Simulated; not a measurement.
```yaml
crystal:
  periodic: [false, false, false]
  atoms:
    - {symbol: P, position_ang: [-0.489220, -2.438725, 0.615174]}
    - {symbol: P, position_ang: [1.931890, -0.979156, -2.774313]}
    - {symbol: P, position_ang: [-2.158386, 1.445106, 1.007089]}
    - {symbol: P, position_ang: [2.083164, 1.000426, 1.228549]}
    - {symbol: Ga, position_ang: [-1.906226, -0.653798, 0.103018]}
    - {symbol: Ga, position_ang: [0.236591, -1.801753, -1.526643]}
    - {symbol: Ga, position_ang: [0.621586, -0.750660, 1.827362]}
    - {symbol: Ga, position_ang: [2.263863, 0.030111, -0.837798]}
    - {symbol: Ga, position_ang: [0.049884, 1.928489, 0.341994]}
    - {symbol: I, position_ang: [-2.327518, -1.240122, -2.467903]}
    - {symbol: I, position_ang: [-0.670837, -0.183582, 3.924431]}
    - {symbol: I, position_ang: [0.365217, 3.643662, -1.440959]}
basis:
  gaussian: {orbitals: def2-TZVP, initial_orbitals: start.molden}
total_charge: 1
magnetization: {spin_polarized: true, initial_magnetization: 1}
hamiltonian: {xc: pbe0, dispersion: d4}
scf: {omitted_lower_state_checks: [starts]}
output: {orbitals: {seedname: orbitals}}
```

The file start.molden holds the orbitals of an earlier run on this structure, at another level or in another basis.

```sh
$ dft run in.yaml --threads 4 --pin off --events-out ev --progress --plain --max-ram 6963MiB
```

**Question.** Does this run fit into the memory that it is given?

**Answer.** No. It has 538 basis functions, and the program plans for 15 GiB where 7 GiB are given.

Cost: the PBE0-D4/def2-TZVP single point behind this (12 atoms in its input) lasted 12 s of wall time on 4 threads of Intel Xeon at 2.8 GHz. The host was shared, and the program was a development build.
